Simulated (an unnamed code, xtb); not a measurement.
One start relaxed at several levels (xtb for GFN2-xTB, else the unnamed code in def2-TZVP; the unnamed code runs unrestricted): H11Si5 (intended: SMILES [SiH2][Si]([SiH3])([SiH3])[SiH3]), bond Si3-H10 stretched by 0.9 A.

```xyz
16

Si     1.0269     0.6060     2.1898
Si     0.1032     0.1006     0.1396
Si    -2.2470    -0.0303     0.0696
Si     0.9547    -1.9653    -0.5530
Si     0.7813     1.7535    -1.3818
H      0.4842     1.7109     2.9918
H      1.3180    -0.4391     3.1751
H     -2.8448     1.2208     0.5423
H     -2.8094    -0.2888    -1.2590
H     -3.0487    -1.7414     1.4916
H      0.7320    -2.1960    -1.9807
H      2.3955    -2.0835    -0.3308
H      0.3290    -3.0853     0.1515
H      1.2882     2.9602    -0.7260
H      1.8493     1.2864    -2.2676
H     -0.3119     2.1913    -2.2533
```
Charge 0, spin multiplicity 2.

Bonds are judged by distance (1.2 times the sum of covalent radii, 1.32 for bridging hydrogen, 1.5 where pieces are held stiffly; atoms across a flat four-ring of two O, N, S or halogen bridges, and doubly bridged s-block atoms, are not joined).

The multiplicity alone is fixed; the levels may sit in different spatial states.

```csv
level,first stationary point,lowering from it (kcal/mol),final structure,point group,Si–Si bonds (Å),Si–H bonds (Å),lowest mode (cm⁻¹),"rough cost (core-s, shared machine)"
GFN2-xTB,minimum,0.0,same bonds,Cs,2.303 to 2.355,1.463 to 1.468,40,-
PBE,minimum,0.0,same bonds,Cs,2.330 to 2.357,1.497 to 1.500,64,1000
PBE0,minimum,0.0,same bonds,Cs,2.322 to 2.346,1.487 to 1.490,66,2000
```

GFN2-xTB: This xTB method has no spin polarisation; the multiplicity only sets the occupations.
PBE, PBE0: At the end point <S²> = 0.75.
